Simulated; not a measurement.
Neutral hydrogen, 1 electrons, occupied as 1s0.5 2s0.5 (fractional occupations, a model configuration).

Calculated with a radial shooting solver on a logarithmic mesh with Libxc functionals: scalar-relativistic Kohn-Sham, exchange-only B88, spin-polarised, spherical densities, point nucleus; open shells are filled with parallel spins first.

Energy parts (eV):
part               energy
total              -9.168
kinetic             9.168
electron-nucleus  -17.566
Hartree             3.957
exchange           -4.727

Orbitals (lengths in bohr, moments of r in powers of bohr; <r^-3> diverges for s and p1/2; r(max) is where P^2 peaks):
orbital	occ.	eigenvalue (eV)	r(max)	<r^-3>
1s up	0.5	-11.5446	0.9076	-
2s up	0.5	-1.2747	5.962	-
2p up	0	-0.8970	5.801	0.01776

The highest occupied level is 2s up at -1.275 eV. Summed over all electrons, <r^2> = 30.16 bohr^2, which gives a Langevin (diamagnetic) susceptibility term of -23.9 x 10^-6 cm^3/mol.

The run behind this took 0.06 s of wall time on one thread of Intel Xeon Platinum 8375C. The host was shared with other jobs, which can slow a run.
